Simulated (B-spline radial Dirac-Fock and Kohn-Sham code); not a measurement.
EELS cross sections of the I N3 (4p3/2) edge

System: neutral iodine, [Kr] 4d10 5s2 5p5. Level of theory: the first Born approximation with generalised oscillator strengths from a Dirac-Hartree-Slater potential (longitudinal and transverse terms; continuum final states only, so no white lines or fine structure); an atomic code on a B-spline grid. The edge is taken at 123.0 eV (tabulated value).

The run's input, task.json:

```json
{"items": [{
  "Z": 53,
  "q": 0,
  "cfg": [[1, 0, 2], [2, 0, 2], [2, 1, 6], [3, 0, 2], [3, 1, 6], [3, 2, 10], [4, 0, 2], [4, 1, 6], [4, 2, 10], [5, 0, 2], [5, 1, 5]],
  "A": 127,
  "rrms": 4.75,
  "do": "eels",
  "beams": [[60, 5], [60, 10], [60, 20], [60, 50], [80, 10], [80, 100], [100, 50], [100, 100], [120, 50], [120, 100], [200, 10], [200, 20], [300, 10], [300, 100]],
  "edges": {"N3": 123.0}
}]}
```

Run with: `python xray2_run.py task.json out`

Generalised oscillator strength df/dE of the whole subshell in 10⁻³ per eV, against momentum transfer:

| q (1/a₀) | 20 eV above | 50 eV above | 65 eV above | 100 eV above |
| --- | --- | --- | --- | --- |
| 0.0400 | 3.12 | 2.79 | 2.73 | 2.61 |
| 0.0695 | 3.18 | 2.79 | 2.73 | 2.61 |
| 0.121 | 3.35 | 2.80 | 2.73 | 2.61 |
| 0.210 | 3.86 | 2.84 | 2.74 | 2.61 |
| 0.365 | 5.38 | 2.94 | 2.75 | 2.59 |
| 0.634 | 9.62 | 3.29 | 2.83 | 2.58 |
| 1.10 | 19.6 | 4.63 | 3.41 | 2.74 |
| 1.91 | 32.3 | 8.84 | 6.19 | 4.25 |
| 3.33 | 21.9 | 9.87 | 8.25 | 6.95 |
| 5.78 | 3.34 | 2.05 | 1.92 | 1.94 |
| 10.0 | 0.0656 | 0.0470 | 0.0479 | 0.0563 |
| 17.5 | 0.00196 | 0.00174 | 0.00182 | 0.00213 |
| 30.3 | 3.24e-05 | 3.87e-05 | 4.21e-05 | 5.04e-05 |

As q goes to zero the values tend to the optical oscillator strength. At 100 eV above the edge the largest value on this grid is at q = 3.33 per a₀; a free electron at rest would take up the loss of 223 eV at q = 4.05 per a₀, where the Bethe ridge forms once the loss is well above the edge energy.

Values without a named source are computed, but for edge energies of neutral atoms, which are taken from tables.
